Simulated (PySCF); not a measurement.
Someone meant to run PySCF with PBE/6-31G on GaO (SMILES [O]=[Ga]), doublet, geometry from GFN2-xTB (such geometries of metal compounds can be far from the true shape).

Here is a job for PySCF.
```python
from pyscf import gto, scf, dft

mol = gto.M(
    atom='''
Ga   -0.00000000   -0.00000000   -0.33770068
O     0.00000000    0.00000000    1.30859012
''',
    basis='6-31g',
    spin=1,
    verbose=3,
)

mf = dft.UKS(mol)
mf.xc = 'pbe,'
mf.kernel()
```

What the program printed (banner, timings and long lists left out):

```
converged SCF energy = -1997.55742482187  <S^2> = 0.75433096  2S+1 = 2.0043263
```

Question: Why isn't this the intended calculation, and what should change?

Answer: A comma was put behind the name, which keeps the exchange part alone. The run ends without an error, but with the wrong result: -1997.55742 Eh against -1999.29637 Eh for the correct input (1091.2 kcal/mol). Signs: functional in use pbe, in place of pbe. Mend: 'pbe'.
```diff
 mf = dft.UKS(mol)
-mf.xc = 'pbe,'
+mf.xc = 'pbe'
 mf.kernel()
```
